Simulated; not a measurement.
A structure relaxed at PBE-D4/def2-SVP, charge 0, singlet:

```xyz
18

Al    0.422   -0.064    0.760
C     2.391   -0.161    0.700
H     2.833    0.696    0.148
H     2.743   -1.083    0.187
H     2.834   -0.163    1.717
C    -0.661   -0.092    2.407
H    -0.041   -0.305    3.302
H    -1.463   -0.860    2.368
H    -1.165    0.883    2.584
N    -0.455    0.065   -0.817
C     0.206    0.079   -2.107
C    -1.897    0.167   -0.930
H    -0.123   -0.769   -2.758
H     1.307    0.001   -1.991
H    -0.005    1.017   -2.679
H    -2.377    0.153    0.071
H    -2.214    1.110   -1.440
H    -2.335   -0.675   -1.523
```

Q: Give its formula, name or SMILES and point group.

A: AlMe2(NMe2) (C₄H₁₂AlN). Point group C2 (tolerance 0.1 Å).

Q: Summarise the bond lengths by kind (pairs closer than 1.2 times the sum of covalent radii, bridged metal pairs left out).

A: 2 × Al–C 1.97 Å; 2 × C–N 1.45 Å; 1 × Al–N 1.81 Å; 12 × C–H 1.11 to 1.12 Å.

Run time: the PBE-D4/def2-SVP relaxation behind this (18 atoms in its input) took 10 s of wall time on 2 threads of AMD EPYC 7R13. The host was shared with other jobs. The program was a development build.
